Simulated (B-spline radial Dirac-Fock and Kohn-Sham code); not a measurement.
# 2p3/2 emission of Th⁴⁺

System: Th⁴⁺ in the configuration 1s2 2s2 2p6 3s2 3p6 3d10 4s2 4p6 4d10 4f14 5s2 5p6 5d10 6s2 6p6, inside a Watson sphere of charge -4 and radius 2.4 Å (a model of the Madelung potential; inside it an electron's potential energy is raised by 24.0 eV).

Level of theory: independent-particle radiative and Coulomb Auger rates from relativistic LDA hole-state orbitals, with Dirac-Fock energies; a radial atomic solver.

| line | multipole | energy (eV) | width (meV) | share (%) |
| --- | --- | --- | --- | --- |
| Lℓ (L3-M1) | E1 | 11108.7 | 142 | 4.41 |
| L3-M2 | E2 | 11462.4 | 1.80 | 0.0560 |
| L3-M3 | E2 | 12246.5 | 1.64 | 0.0507 |
| Lα2 (L3-M4) | E1 | 12807.1 | 249 | 7.72 |
| Lα1 (L3-M5) | E1 | 12965.8 | 2190 | 67.9 |
| Lβ6 (L3-N1) | E1 | 14964.1 | 36.4 | 1.13 |
| Lβ15 (L3-N4) | E1 | 15581.4 | 48.9 | 1.52 |
| Lβ2 (L3-N5) | E1 | 15619.1 | 447 | 13.9 |
| L3-N7 | E2 | 15964.8 | 3.27 | 0.101 |
| Lβ7 (L3-O1) | E1 | 16002.3 | 9.14 | 0.283 |
| L3-O4 | E1 | 16206.5 | 9.11 | 0.283 |
| Lβ5 (L3-O5) | E1 | 16213.4 | 83.5 | 2.59 |
| L3-P1 | E1 | 16257.1 | 2.01 | 0.0623 |

The listed lines hold 99.9 % of the radiative rate. The radiative width is 3.22 eV in the length form and 3.27 eV in the velocity form; the two differ because the transition energies are not eigenvalue differences of the potential that gave the orbitals.

Values without a named source are computed, but for edge energies of neutral atoms, which are taken from tables.
